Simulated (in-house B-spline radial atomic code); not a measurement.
# Sc IX (Sc8+): [Ne] 3s2 3p1

Level of theory: Dirac-Kohn-Sham wB97X, spherical fractional occupations, Fermi nucleus of rms radius 3.5459 fm; calculated with a radial B-spline atomic code at the basis-set limit.

Z_r = [3n² - l(l+1)]/(2<r>); Z_e = n√(-2ε); the last column is Slater's effective charge. Values are occupation-weighted means over j.

```
shell  electrons   ε (eV)  <r> (bohr)    Z_r    Z_e  Slater
   1s          2  -4599.2     0.07299  20.55  18.39   20.70
   2s          2  -651.73      0.3402  17.63  13.84   16.85
   2p          6  -564.79      0.3044  16.43  12.89   16.85
   3s          2   -196.9      0.9447  14.29  11.41   11.50
   3p          1  -164.43       0.967  12.93  10.43   11.50
```

The least bound orbital is 3p3/2 at -164.2 eV, and it is also the most diffuse (<r> = 0.9684 bohr).

Spin-orbit splittings of the orbital energies (j = l + 1/2 above j = l - 1/2 when positive): 2p 4.747 eV, 3p 0.774 eV.

For the 1s electron the small component carries 0.565 % of the norm, the zero-frequency Breit interaction raises the level by 4.188 eV, self-energy by 1.979 eV, and vacuum polarisation lowers it by 0.1501 eV.

Caution: exact exchange at fractional occupations of open shells leaves self-interaction of up to several eV.

The run behind this took 1.2 s (wall time) on one thread (processor not recorded).
